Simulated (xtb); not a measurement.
xtb input (GFN2-xTB):

```bash
xtb mol.xyz --gfn 2 --sp --chrg 1 --uhf 1
```
mol.xyz:
```
3

Na    -0.00000000    -0.00000000    -1.06477101
O      0.00000000     0.00000000     1.19274953
H      0.00000000     0.00000000     2.17048488
```

Output:

```
-----------------------------------------------------------
     |                   =====================                   |
     |                           x T B                           |
     |                   =====================                   |
     |                         S. Grimme                         |
     |          Mulliken Center for Theoretical Chemistry        |
     |                    University of Bonn                     |
      -----------------------------------------------------------

   xtb is free software: you can redistribute it and/or modify it under
   the terms of the GNU Lesser General Public License as published by
   the Free Software Foundation, either version 3 of the License, or
   (at your option) any later version.

   xtb is distributed in the hope that it will be useful,
   but WITHOUT ANY WARRANTY; without even the implied warranty of
   MERCHANTABILITY or FITNESS FOR A PARTICULAR PURPOSE.  See the
   GNU Lesser General Public License for more details.

   Cite this work as:
   * C. Bannwarth, E. Caldeweyher, S. Ehlert, A. Hansen, P. Pracht,
     J. Seibert, S. Spicher, S. Grimme, WIREs Comput. Mol. Sci., 2020, 11,
     e01493. DOI: 10.1002/wcms.1493

   for GFN2-xTB:
   * C. Bannwarth, S. Ehlert and S. Grimme., J. Chem. Theory Comput., 2019,
     15, 1652-1671. DOI: 10.1021/acs.jctc.8b01176
   for GFN1-xTB:
   * S. Grimme, C. Bannwarth, P. Shushkov, J. Chem. Theory Comput., 2017,
     13, 1989-2009. DOI: 10.1021/acs.jctc.7b00118
   for GFN0-xTB:
   * P. Pracht, E. Caldeweyher, S. Ehlert, S. Grimme, ChemRxiv, 2019, preprint.
     DOI: 10.26434/chemrxiv.8326202.v1
   for GFN-FF:
   * S. Spicher and S. Grimme, Angew. Chem. Int. Ed., 2020, 59, 15665-15673.
     DOI: 10.1002/anie.202004239

   for ALPB and GBSA implicit solvation:
   * S. Ehlert, M. Stahn, S. Spicher, S. Grimme, J. Chem. Theory Comput.,
     2021, 17, 4250-4261. DOI: 10.1021/acs.jctc.1c00471

   for ddCOSMO and CPCM-X implicit solvation:
   * M. Stahn, S. Ehlert, S. Grimme, J. Phys. Chem. A,
     2023, XX, XXXX-XXXX. DOI: 10.1021/acs.jpca.3c04382

   for DFT-D4:
   * E. Caldeweyher, C. Bannwarth and S. Grimme, J. Chem. Phys., 2017,
     147, 034112. DOI: 10.1063/1.4993215
   * E. Caldeweyher, S. Ehlert, A. Hansen, H. Neugebauer, S. Spicher,
     C. Bannwarth and S. Grimme, J. Chem. Phys., 2019, 150, 154122.
     DOI: 10.1063/1.5090222
   * E. Caldeweyher, J.-M. Mewes, S. Ehlert and S. Grimme, Phys. Chem. Chem. Phys.
     2020, 22, 8499-8512. DOI: 10.1039/D0CP00502A

   for sTDA-xTB:
   * S. Grimme and C. Bannwarth, J. Chem. Phys., 2016, 145, 054103.
     DOI: 10.1063/1.4959605

   in the mass-spec context:
   * V. Asgeirsson, C. Bauer and S. Grimme, Chem. Sci., 2017, 8, 4879.
     DOI: 10.1039/c7sc00601b
   * J. Koopman and S. Grimme, ACS Omega 2019, 4, 12, 15120-15133.
     DOI: 10.1021/acsomega.9b02011

   for metadynamics refer to:
   * S. Grimme, J. Chem. Theory Comput., 2019, 155, 2847-2862
     DOI: 10.1021/acs.jctc.9b00143

   for SPH calculations refer to:
   * S. Spicher and S. Grimme, J. Chem. Theory Comput., 2021, 17, 1701-1714
     DOI: 10.1021/acs.jctc.0c01306

   for ONIOM refer to:
   * C. Plett, A. Katbashev, S. Ehlert, S. Grimme, M. Bursch,
     Phys. Chem. Chem. Phys., 2023, 25, 17860-17868. DOI: 10.1039/D3CP02178E

   for DIPRO refer to:
   * J. Kohn, N. Gildemeister, S. Grimme, D. Fazzi, A. Hansen,
     J. Chem. Phys., 2023, just accepted.

   for PTB refer to:
   * S. Grimme, M. Mueller, A. Hansen, J. Chem. Phys., 2023, 158, 124111.
     DOI: 10.1063/5.0137838

   with help from (in alphabetical order)
   P. Atkinson, C. Bannwarth, F. Bohle, G. Brandenburg, E. Caldeweyher
   M. Checinski, S. Dohm, S. Ehlert, S. Ehrlich, I. Gerasimov, C. Hölzer
   A. Katbashev, J. Kohn, J. Koopman, C. Lavigne, S. Lehtola, F. März, M. Müller,
   F. Musil, H. Neugebauer, J. Pisarek, C. Plett, P. Pracht, F. Pultar,
   J. Seibert, P. Shushkov, S. Spicher, M. Stahn, M. Steiner, T. Strunk,
   J. Stückrath, T. Rose, and J. Unsleber

   ID    Z sym.   atoms
    1   11 Na     1
    2    8 O      2
    3    1 H      3

           -------------------------------------------------
          |                Calculation Setup                |
           -------------------------------------------------

           -------------------------------------------------
          |                 G F N 2 - x T B                 |
           -------------------------------------------------

        Reference                      10.1021/acs.jctc.8b01176
      * Hamiltonian:
        H0-scaling (s, p, d)           1.850000    2.230000    2.230000
        zeta-weighting                 0.500000
      * Dispersion:
        s8                             2.700000
        a1                             0.520000
        a2                             5.000000
        s9                             5.000000
      * Repulsion:
        kExp                           1.500000    1.000000
        rExp                           1.000000
      * Coulomb:
        alpha                          2.000000
        third order                    shell-resolved
        anisotropic                    true
        a3                             3.000000
        a5                             4.000000
        cn-shift                       1.200000
        cn-exp                         4.000000
        max-rad                        5.000000

          ...................................................
          :                      SETUP                      :
          :.................................................:
          :  # basis functions                   9          :
          :  # atomic orbitals                   9          :
          :  # shells                            5          :
          :  # electrons                         7          :
          :  max. iterations                   250          :
          :  Hamiltonian                  GFN2-xTB          :
          :  restarted?                      false          :
          :  GBSA solvation                  false          :
          :  PC potential                    false          :
          :  electronic temp.          300.0000000     K    :
          :  accuracy                    1.0000000          :
          :  -> integral cutoff          0.2500000E+02      :
          :  -> integral neglect         0.1000000E-07      :
          :  -> SCF convergence          0.1000000E-05 Eh   :
          :  -> wf. convergence          0.1000000E-03 e    :
          :  Broyden damping             0.4000000          :
          :  net charge                          1          :
          :  unpaired electrons                  1          :
          ...................................................

 iter      E             dE          RMSdq      gap      omega  full diag
   1     -4.2788159 -0.427882E+01  0.471E+00    2.01       0.0  T
   2     -4.2846027 -0.578687E-02  0.232E+00    3.58       1.0  T
   3     -4.2850800 -0.477302E-03  0.632E-01    4.41       1.0  T
   4     -4.2850890 -0.894292E-05  0.174E-01    4.46       1.0  T
   5     -4.2850899 -0.939844E-06  0.212E-02    4.40       2.7  T
   6     -4.2850900 -0.138837E-06  0.591E-03    4.40       9.8  T
   7     -4.2850900  0.736887E-09  0.285E-03    4.40      20.3  T
   8     -4.2850900 -0.222494E-08  0.640E-05    4.40     901.5  T
   9     -4.2850900 -0.108624E-11  0.861E-06    4.40    6705.0  T

   *** convergence criteria satisfied after 9 iterations ***

         #    Occupation            Energy/Eh            Energy/eV
      -------------------------------------------------------------
         1        2.0000           -0.9088906             -24.7322
         2        2.0000           -0.7938054             -21.6005
         3        1.5000           -0.7090764             -19.2950
         4        1.5000           -0.7090764             -19.2950 (HOMO)
         5                         -0.5473870             -14.8952 (LUMO)
         6                         -0.2918508              -7.9417
         7                         -0.2918508              -7.9417
         8                         -0.2539930              -6.9115
         9                          0.0120590               0.3281
      -------------------------------------------------------------
                  HL-Gap            0.1616894 Eh            4.3998 eV
             Fermi-level           -0.6686541 Eh          -18.1950 eV

 SCC (total)                   0 d,  0 h,  0 min,  0.001 sec
 SCC setup                      ...        0 min,  0.000 sec (  5.932%)
 Dispersion                     ...        0 min,  0.000 sec (  2.452%)
 classical contributions        ...        0 min,  0.000 sec (  1.250%)
 integral evaluation            ...        0 min,  0.000 sec ( 10.541%)
 iterations                     ...        0 min,  0.001 sec ( 59.369%)
 molecular gradient             ...        0 min,  0.000 sec ( 14.234%)
 printout                       ...        0 min,  0.000 sec (  5.635%)

         :::::::::::::::::::::::::::::::::::::::::::::::::::::
         ::                     SUMMARY                     ::
         :::::::::::::::::::::::::::::::::::::::::::::::::::::
         :: total energy              -4.270545428049 Eh    ::
         :: gradient norm              0.006107920252 Eh/a0 ::
         :: HOMO-LUMO gap              4.399793087962 eV    ::
         ::.................................................::
         :: SCC energy                -4.285090048316 Eh    ::
         :: -> isotropic ES            0.177091862625 Eh    ::
         :: -> anisotropic ES         -0.006035680357 Eh    ::
         :: -> anisotropic XC         -0.000227224513 Eh    ::
         :: -> dispersion             -0.000268153414 Eh    ::
         :: repulsion energy           0.014544620267 Eh    ::
         :: add. restraining           0.000000000000 Eh    ::
         :: total charge               1.000000000000 e     ::
         :::::::::::::::::::::::::::::::::::::::::::::::::::::

           -------------------------------------------------
          |                Property Printout                |
           -------------------------------------------------

    * Orbital Energies and Occupations

         #    Occupation            Energy/Eh            Energy/eV
      -------------------------------------------------------------
         1        2.0000           -0.9088906             -24.7322
         2        2.0000           -0.7938054             -21.6005
         3        1.5000           -0.7090764             -19.2950
         4        1.5000           -0.7090764             -19.2950 (HOMO)
         5                         -0.5473870             -14.8952 (LUMO)
         6                         -0.2918508              -7.9417
         7                         -0.2918508              -7.9417
         8                         -0.2539930              -6.9115
         9                          0.0120590               0.3281
      -------------------------------------------------------------
                  HL-Gap            0.1616894 Eh            4.3998 eV
             Fermi-level           -0.6686541 Eh          -18.1950 eV

     #   Z          covCN         q      C6AA      α(0)
     1  11 Na       0.631     0.906   124.562    39.801
     2   8 O        1.434    -0.320    19.585     5.963
     3   1 H        0.803     0.414     0.459     1.064

 Mol. C6AA /au·bohr⁶  :        219.703880
 Mol. C8AA /au·bohr⁸  :      20127.909838
 Mol. α(0) /au        :         46.827973

Wiberg/Mayer (AO) data.
largest (>0.10) Wiberg bond orders for each atom

 ---------------------------------------------------------------------------
     #   Z sym  total        # sym  WBO       # sym  WBO       # sym  WBO
 ---------------------------------------------------------------------------
Note: The following floating-point exceptions are signalling: IEEE_DENORMAL
normal termination of xtb
     1  11 Na   0.176 --     2 O    0.174
     2   8 O    1.001 --     3 H    0.827     1 Na   0.174
     3   1 H    0.828 --     2 O    0.827
 ---------------------------------------------------------------------------

Topologies differ in total number of bonds
Writing topology from bond orders to xtbtopo.mol

molecular dipole:
                 x           y           z       tot (Debye)
 q only:        0.000       0.000      -0.846
   full:       -0.000      -0.000      -0.888       2.257
molecular quadrupole (traceless):
                xx          xy          yy          xz          yz          zz
 q only:       -4.505       0.000      -4.505       0.000       0.000       9.011
  q+dip:       -5.457       0.000      -5.457       0.000       0.000      10.915
   full:       -5.255       0.000      -5.255       0.000       0.000      10.510

           -------------------------------------------------
          | TOTAL ENERGY               -4.270545428049 Eh   |
          | GRADIENT NORM               0.006107920252 Eh/α |
          | HOMO-LUMO GAP               4.399793087962 eV   |
           -------------------------------------------------

------------------------------------------------------------------------
------------------------------------------------------------------------
 total:
 SCF:
```
